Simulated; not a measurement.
As I, configuration [Ar] 3d10 4s2 4p1 4d2 (not the ground configuration). Method: Dirac Kohn-Sham, B86b exchange with PBE correlation, spin-unpolarised, spherical densities, finite nucleus; open shells fill j = l - 1/2 first; Fermi nuclear charge, rms radius 4.0968 fm; computed with a radial shooting solver on a logarithmic mesh with Libxc functionals.

Unscreened Slater integrals over Kohn-Sham orbitals (hartree). Large and small components are both included. Empty in this configuration: 4p3/2.

| integral | value |
|---|---|
| F0(4d3/2,4d3/2) | 0.16641 |
| F2(4d3/2,4d3/2) | 0.079089 |
| F0(4d3/2,4p1/2) | 0.21951 |
| G1(4d3/2,4p1/2) | 0.071157 |
| F0(4d3/2,4s1/2) | 0.22428 |
| G2(4d3/2,4s1/2) | 0.036842 |
| F0(4d3/2,3d5/2) | 0.23446 |
| F2(4d3/2,3d5/2) | 0.017587 |
| G2(4d3/2,3d5/2) | 0.0053142 |
| G4(4d3/2,3d5/2) | 0.0037939 |
| F0(4d3/2,4p3/2) | 0.21902 |
| F2(4d3/2,4p3/2) | 0.074098 |
| G1(4d3/2,4p3/2) | 0.073103 |
| G3(4d3/2,4p3/2) | 0.043045 |
| F0(4p1/2,4p1/2) | 0.40762 |
| F0(4p1/2,4s1/2) | 0.44312 |
| G1(4p1/2,4s1/2) | 0.29222 |
| F0(4p1/2,3d5/2) | 0.53154 |
| G3(4p1/2,3d5/2) | 0.034815 |
| F0(4p1/2,4p3/2) | 0.40424 |
| G2(4p1/2,4p3/2) | 0.21071 |
| F0(4s1/2,4s1/2) | 0.49092 |
| F0(4s1/2,3d5/2) | 0.62514 |
| G2(4s1/2,3d5/2) | 0.058869 |
| F0(4s1/2,4p3/2) | 0.43864 |
| G1(4s1/2,4p3/2) | 0.28631 |
| F0(3d5/2,3d5/2) | 1.3620 |
| F2(3d5/2,3d5/2) | 0.64104 |
| F4(3d5/2,3d5/2) | 0.40100 |
| F0(3d5/2,4p3/2) | 0.52356 |
| F2(3d5/2,4p3/2) | 0.10522 |
| G1(3d5/2,4p3/2) | 0.037586 |
| G3(3d5/2,4p3/2) | 0.033359 |
| F0(4p3/2,4p3/2) | 0.40096 |
| F2(4p3/2,4p3/2) | 0.20913 |

Run time: the run behind this needed 0.15 s of wall time on one thread of Intel Xeon Platinum 8375C. The host was shared, so the time is rough.
